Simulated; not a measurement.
Reactions of `[F][GeH2][SiH3]`.

Isolated molecules relaxed with PBE0-D4/def2-TZVP; ΔE leaves out vibrations. CCSD(T)/CBS adds triple-zeta CCSD(T) − MP2 to the extrapolated MP2 energy (def2 sets, frozen cores). This one scheme is used for every species. Functionals use def2-TZVPP. def2 core potentials past Kr. For Ge, Sn outer-core shells are correlated without core-valence functions, which leaves a few kJ/mol of doubt a bond. Scalar relativity is left out up to krypton. Each species was taken in one conformer, which may not be the lowest.

```
                                                                                                 reaction  B2PLYP (kJ/mol)  MP2/CBS(def2) (kJ/mol)  CCSD(T)/CBS(def2) (kJ/mol)
                                              `[F][GeH2][SiH3]` + `O[SiH3]` → `[F][GeH2][O][SiH3]` + SiH₄              -50                     -50                         -46
                                         `[F][GeH2][SiH3]` + `[NH2][GeH3]` → `[F][GeH2][NH][GeH3]` + SiH₄              -25                     -32                         -26
                            `[F][GeH2][SiH3]` + `FC[NH][SnH3]` → `F[CH2][GeH]([F])[SiH3]` + `[NH2][SnH3]`                0                      -3                          -2
                                   `[F][GeH2][SiH3]` + `OC1(F)C=C1` → `FC1([SiH3])C=C1` + `[OH][GeH2][F]`              -73                     -86                         -73
                                 `[F][GeH2][SiH3]` + `Cc1cc(C)on1` → `[CH3][GeH]([F])[SiH3]` + `Cc1ccon1`              -15                     -20                         -18
                                `[F][GeH2][SiH3]` + `O=CO[SiH2]CO` → `O[CH2][GeH2][SiH3]` + `O=CO[SiH2]F`              -76                     -86                         -82
`[F][GeH2][SiH3]` + `[SiH3][GeH2][SiH2][SiH2][GeH3]` → `[SiH3][GeH2][SiH2][GeH2][SiH3]` + `F[SiH2][GeH3]`              -84                     -93                         -88
                                    `[F][GeH2][SiH3]` + `N#CO[SiH3]` → `[F][GeH2][O][SiH3]` + `N#C[SiH3]`             -163                    -179                        -169
                              `[F][GeH2][SiH3]` + `BC(F)[SiH2]F` → `[BH2][GeH2][F]` + `F[SiH2]C(F)[SiH3]`               58                      53                          53
                                      `[F][GeH2][SiH3]` + `CSC(F)(F)F` → `C[S][GeH2][SiH3]` + `FC(F)(F)F`               -7                     -12                         -12
```

Largest T1 diagnostic: 0.015, for `Cc1ccon1`.

Wall-clock times of runs on species here (5 to 17 atoms): PBE0-D4/def2-TZVPP single point (29 runs), 0.45 to 6.5 s each on 2 to 4 threads, plus one NVIDIA H100 GPU for 3 of the runs; PBE0-D4/def2-TZVP relaxation (29 runs), 2 to 91 s each on 2 to 4 threads, plus one NVIDIA H100 GPU for 5 of the runs; CCSD(T)/def2-TZVPP single point (29 runs), 1 s to 5.6 min each on 2 to 4 threads, plus one NVIDIA H100 GPU for 7 of the runs; PBE0-D4/def2-TZVP vibrational analysis (20 runs), 9 s to 2.7 min each on 2 to 4 threads, plus one NVIDIA H100 GPU for 2 of the runs. They ran on various AMD EPYC, Arm Neoverse and Intel Xeon processors (where recorded). Some hosts and some GPUs were shared, so the times are rough. The program was a development build.
